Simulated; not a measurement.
All-electron atom: neutral arsenic in [Ar] 3d10 4s2 4p3. All-electron calculation, scalar-relativistic Kohn-Sham, BLYP, spin-polarised, spherical densities, finite nucleus; open shells are filled with parallel spins first; Fermi nuclear charge, rms radius 4.0968 fm. Program: a radial shooting solver on a logarithmic mesh with Libxc functionals.

X-ray form factor f0, the Fourier transform of the density (f0(0) = 33):

sin(theta)/lambda (1/angstrom)  f0 (electrons)
0.05                                    32.285
0.1                                     30.504
0.15                                    28.343
0.2                                     26.253
0.25                                    24.372
0.3                                     22.681
0.4                                     19.657
0.5                                     16.934
0.6                                     14.510
0.8                                     10.760
1                                        8.423
1.25                                     6.823
1.5                                      5.915
2                                        4.609

Timing: the calculation behind this took 0.23 s of wall time on one thread (processor not recorded).
